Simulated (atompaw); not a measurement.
## Plane-wave convergence, PAW (atompaw) potential for lanthanum

- Element: La (Z = 57)
- Generator: atompaw 4.2.0.5
- Type: PAW
- Functional: PBE
- Relativity: scalar-relativistic
- Frozen core: [Kr] 4d10
- Valence charge: 11
- Reference configuration: 4f0 5s2 5p6 5d1 6s2 6p0
- Partial waves: 5s (bound): rc 2.75 bohr; 6s (bound): rc 3.00 bohr; 5p (bound): rc 3.00 bohr; 6p (bound, empty): rc 3.00 bohr; 5d (bound): rc 3.00 bohr; 5d channel at 3.15 Ry: rc 1.84 bohr; 4f (bound, empty): rc 1.40 bohr; 4f channel at 1.15 Ry: rc 1.40 bohr
- Local potential: bessel scheme, radius 2.85 bohr
- Core correction: smooth core density matched at 2.10 bohr
- Augmentation charge: sinc compensation charge, radius 2.35 bohr; PAW radius 3.00 bohr; waves and projectors: custom polynom vanderbiltortho

The pseudo-atom Hamiltonian at the reference potential is diagonalised in spherical Bessel functions j_l(qr) that vanish at 20 bohr, with q² up to the cutoff. All-electron valence levels (Ry): 5s -2.8609, 6s -0.2704, 5p -1.6464, 6p -0.0994, 5d -0.2271, 4f -0.3193.

Problem. How do the lowest levels (Ry) of each channel move with the cutoff, and are there ghosts?

Solution.

```
cutoff (Ry)     s #1     s #2     p #1     p #2     d #1    d #2     f #1    f #2  Σ f·Δε (mRy)
          8  -2.8602  -0.2702  -1.6449  -0.0991  -0.2251  0.0393   0.0888  0.1926          12.6
         10  -2.8603  -0.2703  -1.6455  -0.0992  -0.2267  0.0391   0.0887  0.1924           7.4
         12  -2.8607  -0.2704  -1.6458  -0.0992  -0.2268  0.0391   0.0887  0.1921           4.7
         15  -2.8608  -0.2704  -1.6463  -0.0993  -0.2269  0.0391   0.0887  0.1917           0.9
         18  -2.8609  -0.2704  -1.6463  -0.0993  -0.2271  0.0391   0.0886  0.1913           0.4
         21  -2.8609  -0.2705  -1.6464  -0.0993  -0.2271  0.0391   0.0886  0.1906           0.3
        400  -2.8609  -0.2705  -1.6464  -0.0993  -0.2271  0.0391  -0.3194  0.0892           0.0
```

Result: no extra level below or beside the all-electron valence levels (s, p, d, f tested); 10 mRy is reached at 10 Ry and 1 mRy at 15 Ry.

The cutoffs count occupied waves only; the empty 4f level needs 60 Ry at the loose tolerance.

Time and hardware: the atompaw run behind this took 8.2 s on one thread (processor not recorded).
